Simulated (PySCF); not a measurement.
**[No(NH3)]2+ at several levels of theory**

Computed with PySCF 2.14.0 (density fitting, no spin-orbit coupling) at the geometry relaxed with PBE0:

```xyz
5
[No(NH3)]2+ (singlet)
No    0.0000    0.0000   -0.0230
N     0.0000    0.0000    2.4077
H     0.9350    0.0000    2.8421
H    -0.4675    0.8097    2.8421
H    -0.4674   -0.8097    2.8421
```

```json
{"level": "PBE0", "basis": "No Stuttgart RSC 1997 with ECP60, N def2-SVP, H def2-SVP", "state": "singlet", "HOMO (eV)": "-19.66", "gap (eV)": "6.83", "charge on No1 (e)": "1.72", "population of f-type functions on No1 (core shells left out)": "14.00", "dipole about the centre of mass (D)": "3.84", "largest force component (eV/Å)": "0.00"}
{"level": "HF", "basis": "the same", "state": "singlet", "HOMO (eV)": "-24.02", "gap (eV)": "13.99", "charge on No1 (e)": "1.79", "population of f-type functions on No1 (core shells left out)": "14.00", "dipole about the centre of mass (D)": "3.37", "largest force component (eV/Å)": "1.30"}
{"level": "PBE0", "basis": "No Stuttgart RSC 1997 with ECP60, N def2-TZVP, H def2-TZVP", "state": "singlet", "HOMO (eV)": "-19.69", "gap (eV)": "6.85", "charge on No1 (e)": "1.77", "population of f-type functions on No1 (core shells left out)": "13.99", "dipole about the centre of mass (D)": "3.79", "largest force component (eV/Å)": "0.44"}
```

Charges are Mulliken's, which hang on the basis. The relaxation used the grid (50, 194), these runs (75, 302) or, all-electron (x2c bases, spin-free X2C Hamiltonian), (99, 590).

What does wB97X with No Stuttgart RSC 1997 with ECP60, N def2-SVP, H def2-SVP give here?

state singlet, HOMO (eV) -21.95, gap (eV) 11.47, charge on No1 (e) 1.73, population of f-type functions on No1 (core shells left out) 14.00, dipole about the centre of mass (D) 3.64, largest force component (eV/Å) 0.10. Time: 8.3 s on 2 threads of Arm Neoverse V2, on a shared host, from an already converged density.

In the first row's basis the gap widens with exact exchange: 6.8 eV for PBE0 (a fixed share); 11.5 to 14.0 eV for wB97X, Hartree–Fock (rising or full at long range).

No other spin state of this charge was computed.
